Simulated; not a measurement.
Neutral nobelium, 102 electrons, occupied as [Rn] 5f14 7s2. All-electron calculation, scalar-relativistic Kohn-Sham, PBEsol, spin-polarised, spherical densities, finite nucleus; Fermi nuclear charge, rms radius 5.9 fm (estimated from 0.836 A^(1/3) + 0.57 fm). Program: a radial shooting solver on a logarithmic mesh with Libxc functionals.

Radial electron density D(r) = 4 pi r^2 rho(r):

r (bohr),D(r) (e/bohr)
0.0006781,24.49
0.0009338,35.85
0.001296,51.74
0.001785,71.81
0.002458,95.75
0.003386,121.0
0.004662,142.3
0.006472,153.0
0.008913,148.1
0.01227,135.2
0.0169,135.3
0.02328,165.5
0.03206,202.8
0.0445,195.5
0.06129,164.7
0.0844,187.1
0.1162,195.9
0.1601,138.7
0.2222,147.8
0.306,127.5
0.4214,62.38
0.5803,55.66
0.7991,40.79
1.109,22.10
1.528,10.88
2.104,3.786
2.897,1.262
3.99,0.5916
5.539,0.1920
7.628,0.02868
10.5,0.001537

D(r) has 5 maxima, at r = 0.00685, 0.0361, 0.103, 0.247, 0.562 bohr, and minima at 0.0145, 0.0643, 0.179, 0.502 bohr, inside which lie 1.80, 10.72, 30.33, 63.51 electrons.

The run behind this took 0.49 s on one thread (processor not recorded).
